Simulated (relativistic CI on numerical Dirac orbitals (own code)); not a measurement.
Radial Dirac CI calculation of U IV.

Command:

```sh
python run_levels.py task.json out
```

Input:

```
atom U  Z=92  charge=3  electrons=89
nucleus A=238  rms_radius_fm=5.8571
hamiltonian dirac-coulomb  breit=on  qed=on  c_scale=1
orbitals kli  potential=per-configuration
slater_scale 1
correlation none
mixing on
grid step=0.08 r_max=64.9
scf mixing=0.4 start=green max_iterations=55 tolerance=2e-08 node_fill=0.05
configurations
  [Rn] 5f3
  [Rn] 5f2 6d
end
```

Output:

```
SCF 1: [Rn] 5f3
 iter      energy (Ha)   residual   last orbital (Ha)
    1    -27992.493439   3.36e+00     -3.01867
    2    -28045.341358   1.16e+00     -2.01369
    3    -28050.477271   3.45e-01     -1.77480
    4    -28050.875448   1.02e-01     -1.82801
    5    -28050.905971   1.93e-02     -1.79805
    6    -28050.906366   2.27e-03     -1.78931
    7    -28050.906620   2.82e-04     -1.79031
    8    -28050.906705   1.08e-04     -1.79057
    9    -28050.906686   3.53e-06     -1.79055
   10    -28050.906685   1.77e-06     -1.79056
   11    -28050.906685   7.17e-08     -1.79056
   12    -28050.906685   2.48e-09     -1.79056
SCF 2: [Rn] 5f2 6d
 iter      energy (Ha)   residual   last orbital (Ha)
    1    -27995.039197   3.27e+00     -1.72223
    2    -28045.167899   1.16e+00     -1.12106
    3    -28050.427922   3.34e-01     -0.97970
    4    -28050.777238   1.46e-01     -1.02380
    5    -28050.814555   3.81e-02     -1.00316
    6    -28050.813819   3.69e-03     -0.99041
    7    -28050.814369   1.53e-03     -0.99126
    8    -28050.814734   2.39e-04     -0.99176
    9    -28050.814698   2.29e-05     -0.99167
   10    -28050.814702   2.15e-06     -0.99168
   11    -28050.814702   1.04e-07     -0.99168
   12    -28050.814702   5.14e-08     -0.99168
   13    -28050.814702   5.42e-10     -0.99168
orbital energies (Ha): 5p3/2 -8.0876  5d3/2 -4.7992  5d5/2 -4.5086  6s -2.7734  6p1/2 -2.1227  6p3/2 -1.7906  5f5/2 -1.1545  5f7/2 -1.1235
configuration averages (Ha): Dirac-Coulomb, Breit, QED
  5f3                         -28050.906685   37.564382   26.430632
  5f2 6d                      -28050.814702   37.567986   26.431322
levels: no., configuration, term, J, E (cm-1), weight
   1 5f3                    4I*  9/2              0.0  0.90
   2 5f3                    4I*  11/2          3962.8  0.97
   3 5f3                    4I*  13/2          7770.4  0.97
   4 5f3                    4I*  15/2         11384.4  0.92
   5 5f3                    4F*  3/2          11439.7  0.79
   6 5f3                    2H*  9/2          12455.1  0.51
   7 5f3                    4F*  5/2          13951.0  0.91
   8 5f3                    4S*  3/2          15102.9  0.77
   9 5f3                    4F*  7/2          15297.6  0.64
  10 5f3                    4G*  5/2          17363.5  0.94
  11 5f3                    4F*  9/2          18055.3  0.66
  12 5f3                    4G*  7/2          18516.1  0.48
  13 5f3                    2H*  11/2         18697.1  0.85
  14 5f3                    2K*  13/2         19636.4  0.95
lowest total energy -27987.030497 Ha
end: converged
```

Against the reference input this run has: grid step 0.08. The reference run ends at -27987.042557 Ha with Breit and QED terms. The iteration limit was 55 against 150. This setting is bad on purpose; its numbers may not be properties of the ion.

With so few configurations and no correlation, terms lie too far apart (by 10 to 50 % or more near neutrality), their order can be wrong, and levels of other configurations are missing. Levels that differ in their count of f electrons can be misplaced by tens of thousands of cm⁻¹.
